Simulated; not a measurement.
Calculated with an electronic-structure code (gas phase, PBE0-D4/def2-TZVP geometries, no zero-point term in ΔE). CBS: MP2 limit from def2 TZ/QZ plus the TZ coupled-cluster correction, frozen cores. This one scheme is used for every species. DFT in def2-TZVPP. For Ga outer-core shells are correlated without core-valence functions, which leaves a few kJ/mol of doubt a bond. Scalar relativity is left out up to krypton. One conformer a species, not always the lowest.

Consider the formal exchange of groups at the Si–C bond: `O[SiH]([GaH2])CF` + `CC([SiH3])BCl` → `C[C@@H]([SiH3])B[Si@@H](O)[GaH2]` + `FCCl`.

```csv
species,PBE energy (Eh)
`O[SiH]([GaH2])CF`,-2430.57560
`CC([SiH3])BCl`,-855.15863
`C[C@@H]([SiH3])B[Si@@H](O)[GaH2]`,-2686.60256
`FCCl`,-599.08317
```

**Question.** Work out ΔE.

**Answer.** ΔE = (-2686.60256) + (-599.08317) − (-2430.57560) − (-855.15863) = 0.04850 Eh = +127.3 kJ/mol. CCSD(T)/CBS gives +139.0 kJ/mol.

Largest T1 diagnostic among the species: 0.014.

From PBE to PBE0 (25 % exact exchange), in def2-TZVPP and without D4, ΔE moves by +7.2 kJ/mol. The D4 term adds −15.4 kJ/mol with B3LYP and −8.8 kJ/mol with PBE0; it sums over pairs of atoms, weighted by their polarisabilities, and B3LYP, whose exchange is more repulsive, gets the larger term.

B3LYP here is the variant with VWN-RPA as its local correlation; programs differ in this.

Wall-clock times of runs on species here: CCSD(T)/def2-TZVPP single point (4 runs), 2.4 s to 5.5 min each. They ran on 2 to 4 threads of various AMD EPYC, Arm Neoverse and Intel Xeon processors, plus one NVIDIA H100 GPU for one of the runs. Shared hosts and GPUs; development build.
